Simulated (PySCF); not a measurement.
Compound: 3-nitrotoluene, C7H7NO2.
SMILES: `CC1=CC([N+](=O)[O-])=CC=C1`

Torsions of this conformer, `[CH3:1][c:2]1[cH:3][cH:4][cH:5][c:6]([N+:7](=[O:8])[O-:9])[cH:10]1`: C5–C6–N7–O8 -176°.

The closed-shell ground state was solved at several levels (PySCF, density fitting, gas phase, non-relativistic). Isolated species at its PBE0-D3(BJ)/def2-SVP geometry, gas phase.

```csv
level,basis functions,HOMO (eV),LUMO (eV),gap (eV),dipole (D)
KT3/pcSseg-1,205,-6.75,-3.17,3.58,4.65
CAM-B3LYP/def2-SVPD,262,-8.99,-1.49,7.50,5.05
```

Q: Estimate the row for PBE0/pcSseg-1, a basis of 205 functions; the other rows only guide the guess.

A: HOMO -7.79 eV, LUMO -2.41 eV, gap 5.38 eV, dipole 4.93 D.

Q: Over all these levels, which gives the widest orbital gap and which the narrowest?

A: CAM-B3LYP/def2-SVPD (range-separated hybrid) has the widest, 7.50 eV, and KT3/pcSseg-1 (GGA) the narrowest, 3.58 eV. Functional and basis both differ between the two, so the spread mixes both effects.

Q: How far do the dipole and the HOMO energy spread over the levels?

A: The dipole runs from 4.65 to 5.05 D (mean 4.88 D) and the HOMO from -8.99 to -6.75 eV.

Wall time of the runs with 17 atoms in the input: PBE0/pcSseg-1 NMR shielding, 26 s; KT3/pcSseg-1 NMR shielding, 40 s; TDDFT CAM-B3LYP/def2-SVPD, 4.9 min. They ran on one thread of Arm Neoverse V2. The times give a sense of scale, and aren't a controlled comparison. The hosts were shared with other jobs, which can slow a run.
